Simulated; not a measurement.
Input (B3LYP-D3(BJ)/def2-TZVP):

Input:
```yaml
crystal:
  periodic: [false, false, false]
  atoms:
    - {symbol: C, position_ang: [0.62083247, -0.27480133, -0.12070036]}
    - {symbol: C, position_ang: [-0.52743496, 0.10771249, 0.06171813]}
    - {symbol: O, position_ang: [-1.75361316, 0.23815582, 0.16564804]}
    - {symbol: H, position_ang: [1.66564286, -0.09324982, -0.11375664]}
basis:
  gaussian:
    orbitals: def2-TZVP
hamiltonian:
  xc: b3lyp
  dispersion: d3bj
total_charge: -1
relax: {f_tol: 0.002, max_steps: 150}
```

End of the output:

```
relax step   8: F+E_penalty+E_count = -4138.13114158 eV  Δ(F+E_penalty+E_count) = -4.668e-4 eV  max|allowed force component| = 2.091e-2 eV/Å  Δτ_max = 0.0104 Å  (33 SCF iters, accepted)
these checks for a lower state are left out or cut short: starts, cluster_reference, orbital_swaps, neighbouring_geometries, increment
integrals: 0.02 GiB planned
555 factors; their error is unknown
mean field: 0.22 GiB planned
mean field -4138.05489826 eV, -152.0707126369 hartree, gradient 5.1e-6 eV, S^2 0.000000; 0 other end points of the search recorded, 0 dependent functions left out
the calculation of the forces begins
reference -4138.05507207 eV, -152.0707190242 hartree; 11, 11 occupied and 88, 88 virtual orbitals, 555 factors
relax step   9: F+E_penalty+E_count = -4138.13114415 eV  Δ(F+E_penalty+E_count) = -2.572e-6 eV  max|allowed force component| = 9.117e-3 eV/Å  Δτ_max = 0.0004 Å  (34 SCF iters, accepted)
these checks for a lower state are left out or cut short: starts, cluster_reference, orbital_swaps, neighbouring_geometries, increment
integrals: 0.02 GiB planned
555 factors; their error is unknown
mean field: 0.22 GiB planned
mean field -4138.05489929 eV, -152.0707126747 hartree, gradient 5.1e-6 eV, S^2 0.000000; 0 other end points of the search recorded, 0 dependent functions left out
the calculation of the forces begins
reference -4138.05507310 eV, -152.0707190621 hartree; 11, 11 occupied and 88, 88 virtual orbitals, 555 factors
relax step  10: F+E_penalty+E_count = -4138.13114466 eV  Δ(F+E_penalty+E_count) = -5.063e-7 eV  max|allowed force component| = 8.016e-5 eV/Å  Δτ_max = 0.0001 Å  (34 SCF iters, accepted)
integrals: 0.02 GiB planned
555 factors; their error is unknown
mean field: 0.22 GiB planned
mean field evaluation 96: about -4138.0549 eV, gradient 9.9e-4 eV
mean field -4138.05489929 eV, -152.0707126747 hartree, gradient 5.1e-6 eV, S^2 0.000000; 1 other end points of the search recorded, 0 dependent functions left out
the calculation of the forces begins
reference -4138.05507310 eV, -152.0707190621 hartree; 11, 11 occupied and 88, 88 virtual orbitals, 555 factors
Total energy: -4138.13131847 eV, -152.0735210275 hartree
Atom 0 at     0.632162    -0.359363    -0.148867 Å, force    -0.000075    -0.000061    -0.000016 eV/Å
Atom 1 at    -0.541498     0.045198     0.041978 Å, force     0.000020     0.000073     0.000021 eV/Å
Atom 2 at    -1.725339     0.302987     0.185418 Å, force    -0.000025    -0.000035    -0.000009 eV/Å
Atom 3 at     1.640103    -0.011004    -0.085620 Å, force     0.000080     0.000023     0.000004 eV/Å
Dipole moment:    -0.047579     0.246888     0.082980 e Å
```
